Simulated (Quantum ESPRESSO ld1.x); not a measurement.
All-electron atom: the nobelium ion No+ in [Rn] 5f14 6d1 (not the ground configuration). All-electron calculation, Dirac Kohn-Sham, PBE, spin-unpolarised, spherical densities, point nucleus; open shells fill j = l - 1/2 first. Program: ld1.x of Quantum ESPRESSO 7.5.

Normalised radial functions P(r) = r R(r) (large component), r in bohr:

```
   r/bohr * 6d5/2 (the largest magnitude, 0.544, reaches the edge; | marks zero)
 0.000492                             *
0.0007952                             *
 0.001285                             *
 0.002077                             *
 0.003356                             *
 0.005424                             *
 0.008836                             *
  0.01428                             *
  0.02308                             |*
  0.03729                             |  *
  0.06027                             |    *
   0.0974                             |   *
   0.1574                           * |
   0.2544                      *      |
   0.4111                             |   *
   0.6643                             |        *
    1.082                    *        |
    1.749    *                        |
    2.826  *                          |
    4.568           *                 |
    7.382                       *     |
    11.93                            *|
```

6d5/2 (empty): eigenvalue -5.292 eV, 3 radial nodes at r = 0.137, 0.357, 0.895 bohr, <r> = 3.32 bohr, 90 % of the charge inside 5.39 bohr.

The run behind this needed 1.6 s (wall time) on one thread (processor not recorded).
